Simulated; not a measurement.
Reactions of `C[CH2][GeH3]`.

Program: an electronic-structure code. Geometries: PBE0-D4/def2-TZVP. ΔE: electronic, gas phase. CBS: MP2 limit from def2 TZ/QZ plus the TZ coupled-cluster correction, frozen cores. This one scheme is used for every species. Functionals use def2-TZVPP. Elements past krypton have def2 core potentials. For Cd, Ge outer-core shells are correlated without core-valence functions, which leaves a few kJ/mol of doubt a bond. Scalar relativity is left out up to krypton. One conformer a species, not always the lowest.

```json
{"reaction": "`C[CH2][GeH3]` + `[SiH3]N[SiH3]` → `[SiH3][N]([SiH3])[GeH3]` + `CC`", "B2PLYP (eV)": "-0.33"}
{"reaction": "`C[CH2][GeH3]` + NH₃ → `N[CH2][GeH3]` + CH₄", "B2PLYP (eV)": "0.36"}
{"reaction": "`C[CH2][GeH3]` + `[NH2][GeH3]` → `[GeH3][NH][GeH3]` + `CC`", "B2PLYP (eV)": "-0.30"}
{"reaction": "`C[CH2][GeH3]` + `C[S][AlH][Cl]` → `C[CH2][GeH2][Cl]` + `C[S][AlH2]`", "B2PLYP (eV)": "0.87"}
{"reaction": "`C[CH2][GeH3]` + `CNBCl` → `CCN(C)BCl` + GeH₄", "B2PLYP (eV)": "0.40"}
{"reaction": "`C[CH2][GeH3]` → `C[CH2][GeH]` + H₂", "B2PLYP (eV)": "1.88"}
{"reaction": "`C[CH2][GeH3]` + `[NH2][Cd][SH]` → `C[S][Cd][NH2]` + `[CH3][GeH3]`", "B2PLYP (eV)": "0.16"}
{"reaction": "`C[CH2][GeH3]` + `O[SiH](O)O` → `O[SiH](O)[O][GeH3]` + `CC`", "B2PLYP (eV)": "-0.64"}
{"reaction": "`C[CH2][GeH3]` + `N[SiH2]S` → `N[SiH2][S][GeH3]` + `CC`", "B2PLYP (eV)": "-0.76"}
{"reaction": "`C[CH2][GeH3]` → `CC` + `[GeH2]`", "B2PLYP (eV)": "1.43"}
```

Give the CCSD(T)/CBS values in the same order. (Estimate.)

Computed: -0.34, 0.41, -0.27, 0.89, 0.38, 1.91, 0.20, -0.56, -0.73, 1.57 eV.

Largest T1 diagnostic: 0.014, for `[NH2][Cd][SH]`.

Wall times of runs on species here (2 to 15 atoms): PBE0-D4/def2-TZVPP single point (25 runs), 0.05 to 20 s each on 2 to 4 threads, plus one NVIDIA H100 GPU for one of the runs; PBE0-D4/def2-TZVP vibrational analysis (23 runs), 0.15 s to 6.4 min each on 2 to 4 threads. They ran on various AMD EPYC, Arm Neoverse and Intel Xeon processors (where recorded). Some hosts and some GPUs were shared with other jobs. The program was a development build.
